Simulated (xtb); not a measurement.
C$_{3}$H$_{9}$OSi, charge +1, singlet, geometry from GFN2-xTB (a state made from the parent by changing its charge), atoms displaced at random by about 0.1 Å a coordinate. Base run: xtb 6.7.1 with GFN2-xTB.

The xtb input:
```
$ xtb mol.xyz --gfn 2 --chrg 1 --opt --json

# file mol.xyz
14

C      1.36062097    -1.64855307    -0.20616108
C      1.90438846    -0.06252069    -0.15778797
O      0.72199996     0.63273561    -0.00731207
Si    -0.80683846     1.05470171     0.21691052
C     -2.01167613    -0.36980310     0.07894049
H      2.33416827    -2.13670942    -0.59121433
H      0.82269914    -1.73361272    -1.25180725
H      1.06614713    -1.93331093     0.56267522
H      2.53175046     0.10522442     0.65756978
H      2.10141708     0.36804304    -1.11503623
H     -0.93386525     2.19655160     0.53264418
H     -2.55279591    -0.46767670    -0.95884034
H     -1.71333017    -1.51844915     0.36611937
H     -3.09099598    -0.07650065     0.69519677
```

Variants of this job, named by their change:

```csv
change,ΔE vs base (kcal/mol),optimiser steps
base,0.000,13
opt level = vtight,-0.004,19
opt level = sloppy,0.087,7
opt level = extreme,-0.004,21
opt level = loose,0.028,9
alpb = acetone,-45.17,15
opt level = crude,0.240,5
alpb = chcl3,-44.32,15
opt level = lax,0.007,11
engine = lbfgs,-0.002,-
```
